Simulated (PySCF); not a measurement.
fluoroethylene carbonate (C3H3FO3), singlet, at a GFN2-xTB geometry. Base run: B3LYP/6-31G in PySCF.

Here is a job for PySCF.
```python
from pyscf import gto, scf, dft, solvent

mol = gto.M(
    atom='''
O     2.28171674    0.00183083    0.24036537
C     1.13046802    0.10135341    0.00916983
O     0.45776563    1.25266604   -0.12266770
C    -0.89808577    1.00807215   -0.42705147
C    -1.01341539   -0.52462465   -0.31593265
F    -1.71027590   -0.85935176    0.81397547
O     0.29178873   -0.95801497   -0.19885144
H    -1.53557081    1.50510836    0.30810886
H    -1.11882790    1.37535297   -1.43251139
H    -1.51708797   -1.02695625   -1.14926106
''',
    basis='6-31g',
    verbose=4,
)

mf = dft.RKS(mol)
mf.xc = 'b3lyp'
mf.kernel()
```

The base run was repeated with changes; each row names its change, and settings that it needs were set with it.

```csv
change,ΔE vs base (kcal/mol),dipole (D),HOMO-LUMO gap (eV)
base,0.000,4.98,8.85
model = C-PCM; solvent = 2-propanol,-10.39,6.19,9.01
model = IEF-PCM; solvent = toluene,(withheld),(withheld),(withheld)
model = COSMO; solvent = 2-propanol,-10.09,6.15,9.02
model = IEF-PCM; solvent = dimethylsulfoxide,-10.67,6.23,9.01
model = IEF-PCM; solvent = 2-propanol,(withheld),(withheld),9.02
model = SS(V)PE; solvent = 2-propanol,-9.90,6.13,9.02
model = IEF-PCM; solvent = 2-propanol; vdw_scale = 1.4,(withheld),(withheld),(withheld)
model = ddCOSMO; solvent = 2-propanol,-8.40,6.01,9.02
model = IEF-PCM; solvent = 2-propanol; r_probe = 0.5,-4.92,5.69,8.95
model = IEF-PCM; solvent = chloroform,-7.61,5.88,8.99
model = IEF-PCM; solvent = 2-propanol; vdw_scale = 1.0,-18.30,6.61,8.98
```

**Question.** Complete the blanks.

**Answer.** 
- model = IEF-PCM; solvent = toluene, ΔE vs base (kcal/mol): -4.98
- model = IEF-PCM; solvent = toluene, dipole (D): 5.57
- model = IEF-PCM; solvent = toluene, HOMO-LUMO gap (eV): 8.94
- model = IEF-PCM; solvent = 2-propanol, ΔE vs base (kcal/mol): -10.13
- model = IEF-PCM; solvent = 2-propanol, dipole (D): 6.17
- model = IEF-PCM; solvent = 2-propanol; vdw_scale = 1.4, ΔE vs base (kcal/mol): -6.41
- model = IEF-PCM; solvent = 2-propanol; vdw_scale = 1.4, dipole (D): 5.85
- model = IEF-PCM; solvent = 2-propanol; vdw_scale = 1.4, HOMO-LUMO gap (eV): 8.97

The base is the gas phase, so ΔE is the electrostatic part of solvation at a fixed geometry, without cavity and dispersion terms.
